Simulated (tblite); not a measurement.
C7H11ClSi.
Geometry (GFN2-xTB, Å), atoms numbered from 1 in this order:
```
atom  x, y, z in Å
C1     2.5610   -0.2041    1.5574
C2     1.5215   -0.6982    0.9376
C3     0.9811   -1.4853   -0.1735
C4     0.0629   -0.8117    0.8356
C5    -0.8015    0.3617    0.4509
Cl6   -1.3027    1.1491    1.9989
C7    -0.1444    1.3729   -0.5001
Si8   -1.2762    0.8033   -1.9310
C9    -2.0193   -0.0551   -0.3936
H10    3.5673   -0.4022    1.2231
H11    2.4515    0.4177    2.4311
H12    1.0412   -1.0813   -1.1741
H13    1.0630   -2.5629   -0.1393
H14   -0.4320   -1.4693    1.5448
H15   -0.3472    2.3932   -0.1815
H16    0.9359    1.2666   -0.5684
H17   -2.0953    1.8271   -2.5714
H18   -0.6565   -0.0901   -2.9097
H19   -2.9349    0.4105   -0.0354
H20   -2.1805   -1.1309   -0.4045
```

Calculated harmonic vibrations of the isolated species, GFN2-xTB (tblite), most abundant isotopes, no scaling. Against measured fundamentals such values can be off by several per cent, at times by over 20. Modes of hydrogen on silicon can be 10 to 20 % off. One conformer, not necessarily the lowest.

Harmonic wavenumbers (cm⁻¹): 47.7, 86.1, 109.2, 207.8, 248.1, 294.6, 316.9, 339.8, 375.0, 423.9, 445.3, 459.3, 501.8, 610.6, 660.1, 671.5, 686.1, 721.9, 751.7, 774.8, 814.2, 826.4, 864.8, 886.8, 929.0, 952.7, 985.5, 1045.9, 1049.4, 1059.2, 1074.7, 1112.1, 1115.8, 1158.3, 1179.0, 1190.5, 1250.0, 1324.2, 1413.4, 1439.8, 1456.6, 1468.4, 1890.8, 2264.7, 2298.4, 3003.2, 3005.6, 3009.3, 3014.2, 3017.2, 3067.7, 3074.3, 3079.7, 3100.7.

A = 1484, B = 1031, C = 745.2 MHz; mass 158.032 u (most abundant isotopes); point group C1, symmetry number 1.

Question: Zero-point energy?

Answer: ½Σν̃ = 33577 cm⁻¹ = 401.67 kJ/mol.

Question: Give the ideal-gas entropy at 400 K and 1 bar in the rigid-rotor, harmonic-oscillator model (classical rotation).

Answer: Translation 178.11, rotation 129.28, vibration 165.16: S = 472.5 J/(mol K).

Question: And Cp and H(400 K) − H(0)?

Answer: Cp = 224.02 J/(mol K), of which vibrations give 190.77 (their classical limit is 54 R = 449.0); H(400 K) − H(0) = 49.76 kJ/mol without the zero-point energy, 36.45 from vibrations.

Question: Blend soft modes into free rotors: weight 1/[1 + (100 cm⁻¹/ν̃)⁴] for the oscillator and the rest for a rotor with moment μB/(μ + B), μ = h/(8π²ν), B = 10⁻⁴⁴ kg m². What vibrational entropy results?

Answer: 154.61 J/(mol K) in place of 165.16, which changes −T·S at 400 K by +4.22 kJ/mol.

Question: What must be added to the electronic energy to get the Gibbs energy at 400 K and 1 bar?

Answer: ZPE + [H(400 K) − H(0)] − T·S = 401.67 + 49.76 − 189.02 = 262.41 kJ/mol.

Question: How do the functions run with temperature in this model?

Answer: 
```
 T (K)  S (J/(mol K))  Cp (J/(mol K))  H − H(0) (kJ/mol)  G − H(0) (kJ/mol)  ln q(vib)
    50          248.9            50.7               2.02             -10.43       0.43
   100          290.3            71.8               5.06             -23.97       1.40
298.15          414.0           175.2              29.34             -94.09       6.16
373.15          457.4           212.1              43.90            -126.78       8.17
   500          526.8           262.6              74.16            -189.26      11.66
   750          647.0           329.0             148.82            -336.45      18.47
  1000          747.8           370.9             236.66            -511.16      24.84
```

q(vib) and H(0) count from the zero-point level.

Question: Which modes carry the vibrational entropy at 400 K?

Answer: 47.7 cm⁻¹: 22.98; 86.1 cm⁻¹: 18.09; 109.2 cm⁻¹: 16.14; 207.8 cm⁻¹: 10.93; 248.1 cm⁻¹: 9.53; 294.6 cm⁻¹: 8.21 J/(mol K); the other 48 give 79.28 together.

Hindered rotation and anharmonicity are outside this model. Other conformers, if any are populated, would add a mixing term that is left out. The structure is chiral; the term R ln 2 for an equal mix with its mirror image is left out.

Time and hardware: the GFN2-xTB harmonic vibrations run behind this (20 atoms in its input) took 1.8 s (wall time) on one thread of Arm Neoverse N1. The host was shared with other jobs, which can slow a run.
